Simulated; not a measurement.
Reactions of C4H7NO (`CCOCC#N`).

Isolated molecules relaxed with PBE0-D4/def2-TZVP; ΔE leaves out vibrations. CCSD(T)/CBS adds triple-zeta CCSD(T) − MP2 to the extrapolated MP2 energy (def2 sets, frozen cores). This one scheme is used for every species. Functionals use def2-TZVPP. def2 core potentials past Kr. For Hf, In outer-core shells are correlated without core-valence functions, which leaves a few kJ/mol of doubt a bond. Each species was taken in one conformer, which may not be the lowest.

```json
{"reaction": "`CCOCC#N` + CH₃OH → `COCC#N` + ethanol", "ωB97X-V (kcal/mol)": "-0.9", "ωB97M-V (kcal/mol)": "-0.9", "CCSD(T)/CBS(def2) (kcal/mol)": "-0.7"}
{"reaction": "`CCOCC#N` + ethanol → `CCOCOCC` + `C#N`", "ωB97X-V (kcal/mol)": "4.9", "ωB97M-V (kcal/mol)": "5.1", "CCSD(T)/CBS(def2) (kcal/mol)": "5.1"}
{"reaction": "`CCOCC#N` + `[NH2][Hf]([OH])([OH])[OH]` → `C[O][Hf]([NH2])([OH])[OH]` + `COCC#N`", "ωB97X-V (kcal/mol)": "13.1", "ωB97M-V (kcal/mol)": "13.8", "CCSD(T)/CBS(def2) (kcal/mol)": "14.3"}
{"reaction": "`CCOCC#N` + `OCF` → `N#CCOCF` + ethanol", "ωB97X-V (kcal/mol)": "2.9", "ωB97M-V (kcal/mol)": "3.0", "CCSD(T)/CBS(def2) (kcal/mol)": "3.0"}
{"reaction": "`CCOCC#N` + H₂ → `CCOC` + `C#N`", "ωB97X-V (kcal/mol)": "-8.4", "ωB97M-V (kcal/mol)": "-8.6", "CCSD(T)/CBS(def2) (kcal/mol)": "-9.2"}
{"reaction": "`CCOCC#N` + `COB(O)S` → `COB(S)OC` + `COCC#N`", "ωB97X-V (kcal/mol)": "13.9", "ωB97M-V (kcal/mol)": "14.5", "CCSD(T)/CBS(def2) (kcal/mol)": "15.0"}
{"reaction": "`CCOCC#N` + `[Cl][InH][Cl]` → `N#[C][In]([Cl])[Cl]` + `CCOC`", "ωB97X-V (kcal/mol)": "-7.0", "ωB97M-V (kcal/mol)": "-7.2", "CCSD(T)/CBS(def2) (kcal/mol)": "-9.0"}
{"reaction": "`CCOCC#N` + `OCO` → `N#COCO` + `CCOC`", "ωB97X-V (kcal/mol)": "15.1", "ωB97M-V (kcal/mol)": "16.0", "CCSD(T)/CBS(def2) (kcal/mol)": "17.4"}
```

Largest T1 diagnostic: 0.015, for `[NH2][Hf]([OH])([OH])[OH]`.

Wall times of runs on species here (2 to 19 atoms): PBE0-D4/def2-TZVPP single point (18 runs), 0.05 to 9.5 s each on 2 to 4 threads, plus one NVIDIA H100 GPU for 4 of the runs; PBE0-D4/def2-TZVP vibrational analysis (12 runs), 0.15 s to 5.5 min each on 2 to 4 threads, plus one NVIDIA H100 GPU for one of the runs. They ran on various AMD EPYC and Arm Neoverse processors (where recorded). Some hosts and some GPUs were shared, so the times are rough. The program was a development build.
